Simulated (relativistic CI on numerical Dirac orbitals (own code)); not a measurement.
A reference radial Dirac CI calculation of Ts CVIII gave the lowest total energy -33008.72980 Ha in 40 SCF steps, from this input:

```
atom Ts  Z=117  charge=107  electrons=10
nucleus A=294  rms_radius_fm=6.1289
hamiltonian dirac-coulomb  breit=on  qed=on  c_scale=1
orbitals kli  potential=per-configuration
slater_scale 1
correlation none
mixing on
grid step=0.0125 r_max=2
scf mixing=0.4 start=green max_iterations=150 tolerance=2e-08 node_fill=0.05
configurations
  [He] 2s2 2p6
  [He] 2s2 2p5 3s
  [He] 2s2 2p5 3p
  [He] 2s2 2p5 3d
  [He] 2s 2p6 3s
end
```

One setting was then changed, and the output read:

```
SCF 1: [He] 2s2 2p6
 iter      energy (Ha)   residual   last orbital (Ha)
    1    -26389.470713   4.03e+00  -1689.38092
    2    -26399.656094   2.42e+00  -1621.96572
    3    -26405.261108   2.65e-02  -1524.08838
    4    -26405.263443   1.57e-03  -1524.57613
    5    -26405.263461   3.04e-05  -1524.53564
    6    -26405.263461   2.72e-06  -1524.53527
    7    -26405.263461   2.89e-08  -1524.53524
    8    -26405.263461   6.85e-10  -1524.53524
SCF 2: [He] 2s2 2p5 3s
 iter      energy (Ha)   residual   last orbital (Ha)
    1    -25538.752774   3.91e+00   -738.64278
    2    -25547.497696   2.35e+00   -711.57928
    3    -25552.359438   2.31e-02   -672.63474
    4    -25552.360123   2.17e-03   -672.51656
    5    -25552.360166   1.65e-05   -672.48776
    6    -25552.360166   1.55e-06   -672.48770
    7    -25552.360166   2.34e-08   -672.48768
    8    -25552.360166   6.02e-10   -672.48768
SCF 3: [He] 2s2 2p5 3p
 iter      energy (Ha)   residual   last orbital (Ha)
    1    -25530.259508   3.94e+00   -737.81371
    2    -25539.391027   2.37e+00   -707.65671
    3    -25544.430920   2.42e-02   -664.44148
    4    -25544.432699   2.45e-03   -664.34517
    5    -25544.432686   1.33e-05   -664.31096
    6    -25544.432687   1.77e-06   -664.31091
    7    -25544.432687   3.85e-08   -664.31089
    8    -25544.432687   7.26e-10   -664.31089
SCF 4: [He] 2s2 2p5 3d
 iter      energy (Ha)   residual   last orbital (Ha)
    1    -25519.498244   3.95e+00   -737.57928
    2    -25529.060462   2.37e+00   -703.39600
    3    -25534.336631   2.44e-02   -654.59707
    4    -25534.338759   2.60e-03   -654.48249
    5    -25534.338747   1.44e-05   -654.44289
    6    -25534.338747   2.23e-06   -654.44298
    7    -25534.338747   4.93e-08   -654.44296
    8    -25534.338747   6.66e-10   -654.44296
SCF 5: [He] 2s 2p6 3s
 iter      energy (Ha)   residual   last orbital (Ha)
    1    -25512.559810   3.98e+00   -738.64278
    2    -25521.960922   2.39e+00   -711.36576
    3    -25527.143269   2.51e-02   -672.14924
    4    -25527.145223   2.48e-03   -672.01866
    5    -25527.145205   1.86e-05   -671.98806
    6    -25527.145205   1.82e-06   -671.98797
    7    -25527.145204   3.54e-08   -671.98796
    8    -25527.145204   7.62e-10   -671.98796
orbital energies (Ha): 1s -6554.0404  2s -1548.4202  2p1/2 -1527.3637  2p3/2 -1524.5352
configuration averages (Ha): Dirac-Coulomb, Breit, QED
  2s2 2p6                     -26405.263461    0.484044   20.185128
  2s2 2p5 3s                  -25552.360166    0.446818   19.668533
  2s2 2p5 3p                  -25544.432687    0.449654   19.647112
  2s2 2p5 3d                  -25534.338747    0.443486   19.489947
  2s 2p6 3s                   -25527.145204    0.459141   19.639061
levels: no., configuration, term, J, E (cm-1), weight
   1 2s2 2p6                1S   0                0.0  1.00
   2 2s2 2p5 3s             3P*  2        186821450.4  1.00
   3 2s2 2p5 3s             1P*  1        186908479.8  0.56
   4 2s2 2p5 3s             3P*  0        187449983.2  1.00
   5 2s2 2p5 3s             3P*  1        187503762.4  0.56
   6 2s2 2p5 3p             3S   1        188283544.5  0.78
   7 2s2 2p5 3p             3D   2        188456348.0  0.58
   8 2s2 2p5 3p             3D   3        188571757.6  1.00
   9 2s2 2p5 3p             1P   1        188612600.6  0.49
  10 2s2 2p5 3p             3P   2        188714979.4  0.67
  11 2s2 2p5 3p             3P   0        188973853.2  0.95
  12 2s2 2p5 3p             3D   1        189058258.3  0.66
  13 2s2 2p5 3p             3P   1        189246771.2  0.62
  14 2s2 2p5 3p             3D   2        189273809.0  0.42
lowest total energy -26384.596284 Ha
end: converged
```

Task: Which setting was changed?
A. end of the grid
B. Slater scale
C. speed of light
D. charge

Result: C. The speed of light × 10.
